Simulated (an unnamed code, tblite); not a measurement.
Removing an electron: Al(SeMe2)Me3 (C₅H₁₅AlSe). Total charge 0; singlet. Geometry: PBE-D4/def2-SVP. The unnamed code, gas phase; energy differences of separate SCF runs; the oxidised species was run as a doublet alone.

```xyz
22

Al   -0.0458   -1.0820    0.2936
Se   -0.9400    1.4141    0.3346
C    -0.9699    1.7751   -1.5911
C     0.7429    2.3254    0.7541
H    -0.0329    1.4102   -2.0503
H    -1.1095    2.8579   -1.7661
H    -1.8287    1.2131   -2.0032
H     1.5595    1.8974    0.1435
H     0.6347    3.4108    0.5736
H     0.9426    2.1379    1.8253
C     1.3875   -0.9626   -1.0908
H     1.9405   -1.9291   -1.1194
H     2.1583   -0.1847   -0.8936
H     1.0042   -0.8019   -2.1221
C    -1.7385   -1.9886   -0.2318
H    -1.5735   -3.0867   -0.3115
H    -2.1232   -1.6648   -1.2238
H    -2.5575   -1.8483    0.5061
C     0.5402   -1.1879    2.1948
H     0.8940   -2.2186    2.4225
H    -0.2747   -0.9743    2.9201
H     1.3900   -0.5125    2.4355
```

The xTB rows come from tblite. B3LYP takes the VWN-RPA correlation.

(1) Estimate orbital energies and vertical ionisation energies at: GFN1-xTB; GFN2-xTB; B3LYP-D4/def2-TZVP; PBE0-D4/def2-TZVP.

Results:

(1) 
| level | −HOMO (eV) | vertical IE (eV) | −LUMO (eV) | HOMO–LUMO gap (eV) |
| --- | --- | --- | --- | --- |
| GFN1-xTB | 10.46 | 13.07 | 6.86 | 3.59 |
| GFN2-xTB | 9.27 | 11.90 | 6.03 | 3.24 |
| B3LYP-D4/def2-TZVP | 6.73 | 8.71 | 0.63 | 6.09 |
| PBE0-D4/def2-TZVP | 6.93 | 8.70 | 0.37 | 6.56 |

Relaxing the oxidised species (PBE-D4/def2-SVP) changes its energy by -0.79 eV at PBE0-D4/def2-TZVP, so the adiabatic ionisation energy to this nearest minimum is 7.92 eV.  Run but left out: PBE-D4/def2-TZVP (charge +1 doublet: an occupied level 0.04 eV above an empty one).  Raw xTB energy differences between charge states are shifted by several eV; the methods need an empirical correction for them.

Wall-clock times with 22 atoms in the input: B3LYP-D4/def2-TZVP single point in the unnamed code (2 runs), 16 s each on one NVIDIA H100 GPU, with 2 threads; PBE0-D4/def2-TZVP single point in the unnamed code (3 runs), 16 to 18 s each on one NVIDIA H100 GPU, with 2 threads. They ran on 2 threads of AMD EPYC 7R13, plus one NVIDIA H100 GPU. The hosts and some GPUs were shared with other jobs. The unnamed code was a development build.
